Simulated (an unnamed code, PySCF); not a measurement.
C₃H₁₁BO₂Si, singlet, geometry from GFN2-xTB, with bond 12-7 at 1.8 times its length. Base run: CASSCF(2,4)/STO-3G (PySCF).

Here is a job for PySCF.
```python
from pyscf import gto, scf, mcscf
import numpy

mol = gto.M(
    atom='''
B    -1.37983536    1.65900024    0.48705824
H    -2.46010678    1.85804768    0.89777399
O    -0.63750069    2.73315278    0.17342390
H     0.23942302    2.53302195   -0.15974763
O    -0.94536066    0.39974815    0.35211909
Si    0.23373793   -0.64110616   -0.07313932
C     0.71447820   -1.59103967    1.50512811
C    -0.51309542   -1.78482594   -1.39866250
C     1.76754371    0.26283809   -0.78088881
H     1.44608491   -2.36353888    1.29087014
H    -0.15136180   -2.07251805    1.94987748
H     1.48336993   -0.40729465    2.85869614
H    -1.41474690   -2.26834099   -1.03464666
H     0.18633701   -2.56463974   -1.68259742
H    -0.77910071   -1.23824473   -2.29908413
H     2.21903169    0.92582160   -0.04598650
H     1.51342166    0.85936251   -1.65433893
H     2.53555519   -0.44012523   -1.08837598
''',
    basis='sto-3g',
    verbose=4,
)

mf = scf.RHF(mol)
mf.kernel()
mc = mcscf.CASSCF(mf, 4, 2)
mc.fix_spin_(ss=0.0)
mc.kernel()
occ = numpy.linalg.eigvalsh(mc.fcisolver.make_rdm1(mc.ci, mc.ncas, mc.nelecas))[::-1]
ss = mc.fcisolver.spin_square(mc.ci, mc.ncas, mc.nelecas)[0]
print('natural occupations', occ.round(4), ' <S^2>', round(ss, 4))
```

Programs used: unnamed code, PySCF; a row that names a program was run with it.

The base run was repeated with changes; each row names its change, and settings that it needs were set with it.

| change | ΔE vs base (mEh) | natural occupations | <S^2> of the state | outcome |
|---|---|---|---|---|
| base | 0.000 | 1.72 0.28 0.00 0.00 | 0.00 | converged |
| start = MP2 natural orbitals | 0.032 | 1.72 0.28 0.00 0.00 | 0.00 | converged |
| active space = 4 electrons, 6 orbitals | ___ | ___ | 0.00 | converged |
| orbitals = fixed (CASCI) | ___ | ___ | 0.00 | converged |
| active space = 6 electrons, 4 orbitals | -0.268 | 2.00 2.00 1.73 0.27 | 0.00 | converged |
| active space = 6 electrons, 7 orbitals | -31.188 | 1.98 1.98 1.72 0.28 0.02 0.02 0.00 | 0.00 | converged |
| active space = 6 electrons, 8 orbitals | - | - | - | not converged |
| code = unnamed | 0.027 | - | - | converged |
| fix_spin_ = off | 0.000 | 1.72 0.28 0.00 0.00 | 0.00 | converged |
| solver = newton | 0.004 | 1.72 0.28 0.00 0.00 | 0.00 | converged |
| state_average = 2 states | ___ | - | - | converged |

Problem. Some entries are withheld; supply them.

Solution. 
- active space = 4 electrons, 6 orbitals, ΔE vs base (mEh): -11.063
- active space = 4 electrons, 6 orbitals, natural occupations: 1.99 1.73 0.27 0.01 0.00 0.00
- orbitals = fixed (CASCI), ΔE vs base (mEh): 30.116
- orbitals = fixed (CASCI), natural occupations: 1.81 0.19 0.00 0.00
- state_average = 2 states, ΔE vs base (mEh): 86.724

Active orbitals are taken around the Fermi level unless the row says otherwise; CASSCF can end in different local minima, and two programs can end on different orbitals. State-averaged rows give the lowest state.
